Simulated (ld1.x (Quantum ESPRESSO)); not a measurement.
**What one change does to a pseudopotential (Po, TM)**

ld1.x (Quantum ESPRESSO) 7.5 input, shortened:

```
&input
   title='Po', zed=84., rel=1, dft='BLYP', iswitch=3,
   config='[Xe] 4f14 5d10 6s1.5 6p4.5'
 /
 &inputp
   pseudotype=2, tm=.true., lloc=-2, rcloc=1.55,
   nlcc=.true., new_core_ps=.true., rcore=1.15
 /
3
6S  1  0   1.50   0.00  1.35  1.35  0.0
6P  2  1   4.50   0.00  2.35  2.35  0.0
5D  3  2  10.00   0.00  1.70  1.70  0.0
 &test
   configts(1)='5d10 6s1.5 6p4.5'
 /
```

All-electron outer shells of the reference configuration (BLYP, scalar-relativistic, ld1.x):

```json
{"shell": "5s", "level (eV)": "-172.60", "outermost node (bohr)": "0.43", "outermost maximum (bohr)": "0.76"}
{"shell": "5p", "level (eV)": "-106.80", "outermost node (bohr)": "0.47", "outermost maximum (bohr)": "0.83"}
{"shell": "5d", "level (eV)": "-33.78", "outermost node (bohr)": "0.50", "outermost maximum (bohr)": "0.99"}
{"shell": "6s", "level (eV)": "-17.30", "outermost node (bohr)": "0.96", "outermost maximum (bohr)": "1.79"}
{"shell": "6p", "level (eV)": "-5.80", "outermost node (bohr)": "1.11", "outermost maximum (bohr)": "2.27"}
```

Change: functional PBE.

Cutoffs: the cutoffs (Ry, on a coarse ladder) from which the occupation-weighted sum of valence levels, in a spherical-Bessel basis at the reference potential, stays within 10 and 1 mRy of its value at 400 Ry; they do not see the model core or the augmentation charge, which bear on the density cutoff. Errors are all-electron minus pseudo energies relative to the spin-unpolarised reference configuration.

**Question.** Predict the effect on cutoff, ghosts and configuration errors.

**Answer.** The potential gets neither clearly harder nor softer (110 Ry and 200 Ry → 110 Ry and 200 Ry); both files keep a bound ghost (s); of the 7 tests that both files solve, the error grows in 2 and shrinks in 0 by more than 15 % and 0.3 meV (median size 23.8 → 25.0 meV).

| quantity | base | changed |
| --- | --- | --- |
| cutoff, loose | 110 Ry | 110 Ry |
| cutoff, tight | 200 Ry | 200 Ry |
| bound ghosts | s | s |
| error for 5d10 6s2 6p4, meV [ΔE -5.70 → -5.69 eV] | +3.8 | +4.6 |
| error for 5d10 6s2 6p3, meV [ΔE 3.38 → 3.52 eV] | -11 | -11 |
| error for 5d10 6s2 6p2, meV [ΔE 20.29 → 20.52 eV] | -24 | -25 |
| error for 5d10 6s0 6p6, meV [ΔE 17.64 → 17.54 eV] | -58 | -59 |
| error for 5d10 6s2 6p0, meV [ΔE 80.48 → 80.62 eV] | -57 | -68 |
| error for 5d10 6s2 6p3.5, meV [ΔE -2.09 → -2.00 eV] | -3.5 | -3.0 |
| error for 5d9 6s2 6p5, meV [ΔE 23.58 → 23.66 eV] | +202 | +206 |
| s: phases at 2.56 bohr within 0.05 rad from the reference energy up to (Ry; the scan ends near 5) | -1.1 | n/a |
| p: phases at 2.56 bohr within 0.05 rad from the reference energy up to (Ry; the scan ends near 5) | 1.3 | 1.3 |
| d: phases at 2.56 bohr within 0.05 rad from the reference energy up to (Ry; the scan ends near 5) | 1.3 | 1.3 |

 A true bound ghost makes a file unfit for plane-wave use even where its test errors are small: the radial tests pick states by their node count and pass the ghost by.

The phases are scanned on a grid, which can step over a narrow ghost, so a range of agreement may be shorter than given.

Of two timed runs behind this, the shorter took 2.3 s of wall time and the longer 2.5 s, on one thread (processor not recorded).
